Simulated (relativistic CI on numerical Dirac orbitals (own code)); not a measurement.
Level scheme of Sg XLI

Calculated at this level of theory: Dirac-Coulomb-Breit CI, separate exchange-only KLI orbitals for each configuration, model QED, unscaled Slater integrals (own radial code, finite nucleus).

CI space (outside the closed core [Kr] 4d10): 4f¹⁴5s²5p⁴, 4f¹⁴5s5p⁵, 4f¹⁴5s²5p³5d, 4f¹⁴5p⁶, 4f¹⁴5s²5p³5f, 4f¹⁴5s5p⁴5d, 4f¹⁴5s²5p³5g, 4f¹⁴5s5p⁴5f, 4f¹⁴5s²5p²5d5f, 4f¹⁴5s5p⁴5g, 4f¹³5s²5p⁵, 4f¹⁴5p⁵5d, 4f¹⁴5s²5p³6s, 4f¹⁴5s5p³5d², 4f¹⁴5s²5p³6p, 4f¹⁴5p⁵5f, 4f¹⁴5s²5p²5f6s, 4f¹⁴5p⁵6s, 4f¹⁴5s5p³5d6s, 4f¹⁴5s5p⁴6s, 4f¹⁴5s²5p³6d, 4f¹³5s²5p⁴5d, 4f¹⁴5s²5p²5d², 4f¹⁴5s²5p5d³, 4f¹⁴5s²5p5d²5f, 4f¹⁴5s5p²5d³, 4f¹⁴5s²5p5d²5g, 4f¹⁴5s5p²5d²5f, 4f¹⁴5p⁴5d², 4f¹⁴5p³5d³, 4f¹⁴5p³5d²5f, 4f¹⁴5p³5d²5g, 4f¹⁴5s²5p²6s², 4f¹⁴5s²5p5d6s², 4f¹⁴5s²5p5f6s², 4f¹⁴5s5p²5d6s², 4f¹⁴5s²5p5g6s², 4f¹⁴5s5p²5f6s². Double excitations out of closed p, d and f shells are left out; levels of such configurations are missing from the list, as are those of other unlisted configurations, and high levels can miss mixing partners. These lack a partner that the ground configuration has and come out too high: 4f¹³5s²5p⁴5d, 4f¹⁴5s5p⁴5g, 4f¹⁴5s²5p³6s, 4f¹⁴5s²5p³6p, 4f¹⁴5s5p⁴6s.

The lowest level is 4f¹⁴5s²5p⁴ ³P2, with 68 % of that term; Hund's rules for 4f¹⁴5s²5p⁴ give ³P with J = 2, in agreement.

```tsv
No.	Configuration	Term	J	E (cm⁻¹)	%	Landé g	jj configuration (%)
1	4f¹⁴5s²5p⁴	³P	2	0	68	1.336	5p3/2^2 (100)
2	4f¹⁴5s²5p⁴	¹S	0	60520	65		5p3/2^2 (99)
3	4f¹⁴5s²5p³5d	³D°	2	1187671	32	1.046	5p3/2 5d3/2 (99)
4	4f¹⁴5s²5p³5d	³P°	0	1205421	63		5p3/2 5d3/2 (99)
5	4f¹⁴5s²5p³5d	³D°	1	1212791	33	1.110	5p3/2 5d3/2 (99)
6	4f¹⁴5s²5p³5d	³F°	3	1214077	28	1.092	5p3/2 5d3/2 (98)
7	4f¹⁴5s²5p⁴	³P	1	1443027	99	1.498	5p1/2 5p3/2^3 (99)
8	4f¹⁴5s²5p³5d	³F°	4	1446501	51	1.254	5p3/2 5d5/2 (99)
9	4f¹⁴5s²5p⁴	¹D	2	1470655	67	1.156	5p1/2 5p3/2^3 (99)
10	4f¹⁴5s²5p³5d	³D°	2	1477216	34	1.240	5p3/2 5d5/2 (98)
11	4f¹⁴5s²5p³5d	³D°	3	1548953	44	1.209	5p3/2 5d5/2 (97)
12	4f¹⁴5s²5p³5d	³D°	1	1571741	35	1.056	5p3/2 5d5/2 (98)
13	4f¹⁴5s5p⁵	³P°	2	2261131	94	1.488	5s 5p3/2^3 (94)
14	4f¹⁴5s5p⁵	¹P°	1	2346721	55	1.175	5s 5p3/2^3 (89)
15	4f¹⁴5s²5p²5d²	³F	2	2407232	40	0.769	5p1/2^2 5d3/2^2 (99)
16	4f¹⁴5s²5p²5d²	³P	0	2470624	58		5p1/2^2 5d3/2^2 (99)
17	4f¹⁴5s²5p³5d	³F°	2	2600432	44	1.037	5p1/2 5p3/2^2 5d3/2 (98)
18	4f¹⁴5s²5p³5d	³D°	1	2600746	44	1.010	5p1/2 5p3/2^2 5d3/2 (97)
19	4f¹⁴5s²5p³5d	⁵D°	0	2606432	54		5p1/2 5p3/2^2 5d3/2 (98)
20	4f¹⁴5s²5p³5d	³G°	3	2625688	34	1.079	5p1/2 5p3/2^2 5d3/2 (97)
21	4f¹⁴5s²5p³5d	³G°	4	2650196	50	1.052	5p1/2 5p3/2^2 5d3/2 (99)
22	4f¹⁴5s²5p³5d	³F°	2	2689132	66	0.816	5p1/2 5p3/2^2 5d3/2 (97)
23	4f¹⁴5s²5p²5d²	³F	3	2693971	32	1.080	5p1/2^2 5d3/2 5d5/2 (97)
24	4f¹⁴5s²5p²5d²	¹G	4	2717426	24	1.051	5p1/2^2 5d3/2 5d5/2 (92)
25	4f¹⁴5s²5p²5d²	³P	2	2720474	22	1.163	5p1/2^2 5d3/2 5d5/2 (97)
26	4f¹⁴5s²5p²5d²	³P	1	2734531	37	1.513	5p1/2^2 5d3/2 5d5/2 (98)
27	4f¹⁴5s²5p³5d	³D°	3	2737222	40	1.184	5p1/2 5p3/2^2 5d3/2 (97)
28	4f¹⁴5s²5p³5d	³P°	2	2743528	33	1.254	5p1/2 5p3/2^2 5d3/2 (94)
29	4f¹⁴5s²5p³5d	³P°	1	2750955	37	1.520	5p1/2 5p3/2^2 5d3/2 (93)
30	4f¹⁴5s²5p³5d	³D°	1	2802284	46	0.862	5p1/2 5p3/2^2 5d3/2 (95)
```

Energies count from the lowest computed level; ° marks odd parity. Filled j subshells are mostly left out of the jj labels.

The mean weight of the leading LS term, summed over parents, in these 30 levels is 48 %, and that of the leading jj configuration (from the same eigenvectors) 97 %, so jj coupling describes them better and the LS labels are nominal.

At this charge energies of transitions that change n are usually good to better than 1 %, and those within a shell (Δn = 0) to a few per cent.

LS names give the leading component of a level, which can be under half, so a name can repeat, a term be missing and a line seem to break the LS rules.

Time and hardware: the run behind this took 20 s of wall time on one thread of Arm Neoverse V2. The host was shared with other jobs, which can slow a run.
